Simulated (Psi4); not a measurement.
ClRb, charge -1, doublet, geometry from GFN2-xTB (such geometries of metal compounds can be far from the true shape) (a state made from the parent by changing its charge; the spin is typed, not shown lowest) (core potentials on Rb) (a gas-phase anion, which may not be bound at this level), with bond 2-1 at 3.0 times its length.

Input for Psi4:
```
memory 2 GB

molecule mol {
-1 2
Rb   -0.000000   -0.000000   -1.237341
Cl    0.000000    0.000000   10.553787
}

set {
  basis def2-tzvp
  reference uhf
  stability_analysis check
  scf_type pk
}

energy('scf')
print_variables()
```

### Question
What does this run give for the total energy, <S^2>, number of basis functions, nuclear repulsion energy?

### Answer

```json
{
  "total_energy": "-483.3591 Eh",
  "<S^2>": "0.750",
  "number_of_basis_functions": "70",
  "nuclear_repulsion_energy": "6.8665 Eh"
}
```

A gas-phase anion may not be bound at this level; its values then depend on the basis.

These values belong to the state on which the SCF converged, which isn't shown to be the lowest.
